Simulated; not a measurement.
Reactions of C$_{5}$H$_{12}$ClIn, SMILES `C[CH2][In]([Cl])[CH](C)C`.

Computed with an electronic-structure code on PBE0-D4/def2-TZVP structures; ΔE is electronic, products minus reactants. CCSD(T)/CBS adds triple-zeta CCSD(T) − MP2 to the extrapolated MP2 energy (def2 sets, frozen cores). This one scheme is used for every species, atoms too. Functionals use def2-TZVPP. Open shells (•) are unrestricted, without spin–orbit coupling. Spin–orbit coupling would lower the free atoms: a little for C, Cl; strongly for In. def2 core potentials past Kr. Bonds to In are less sure, by a few kJ/mol each and by 10 to 20 or more in all where they break to atoms, as the def2 sets lack core-valence functions. One conformer a species, not always the lowest.

```tsv
reaction	ωB97M-V (kJ/mol)	CCSD(T)/CBS(def2) (kJ/mol)
`C[CH2][In]([Cl])[CH](C)C` → `C[CH]C`• + `C[CH2][In][Cl]`•	232	245
`C[CH2][In]([Cl])[CH](C)C` + H₂ → `C[CH2][InH][CH](C)C` + HCl	132	139
`C[CH2][In]([Cl])[CH](C)C` + NH₃ → `C[CH2][In]([NH2])[Cl]` + propane	-43	-39
`C[CH2][In]([Cl])[CH](C)C` + HCl → `C[CH2][In]([Cl])[Cl]` + propane	-154	-145
`C[CH2][In]([Cl])[CH](C)C` + NH₃ → `C[CH2][In]([NH2])[CH](C)C` + HCl	133	129
`C[CH2][In]([Cl])[CH](C)C` + H₂O → `C[CH2][In]([OH])[Cl]` + propane	-58	-52
`C[CH2][In]([Cl])[CH](C)C` → 5 C• + Cl• + 12 H• + In•	7043	7043
`C[CH2][In]([Cl])[CH](C)C` + H–F → `C[CH2][In]([F])[Cl]` + propane	-99	-86
```

Largest T1 diagnostic: 0.016, for `C[CH2][In][Cl]`•.

Wall times of runs on species here: PBE0-D4/def2-TZVP vibrational analysis (10 runs), 0.15 s to 3.3 min each. They ran on 2 to 4 threads of various AMD EPYC and Arm Neoverse processors (where recorded), plus one NVIDIA H100 GPU for one of the runs. Some shared hosts and GPUs; development build.
